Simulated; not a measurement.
Question: Calculated with a radial shooting solver on a logarithmic mesh with Libxc functionals: scalar-relativistic Kohn-Sham, r2SCAN, spin-polarised, spherical densities, finite nucleus; open shells are filled with parallel spins first (spin-orbit coupling, left out, can overturn this in heavy ions); meta-GGA in the generalised Kohn-Sham scheme; Fermi nuclear charge, rms radius of each element as measured or else 0.836 A^(1/3) + 0.57 fm. Each species is in its NIST ground configuration. Rank V+, Ta+, Db+, Nb+ by Delta-SCF ionisation energy (eV), largest first.

Answer: V+ 15.798, Ta+ 15.675, Db+ 15.619, Nb+ 14.953.

Timing: 8 timed runs behind this took 0.13 to 0.37 s of wall time each (median 0.21 s), on one thread (processor not recorded).
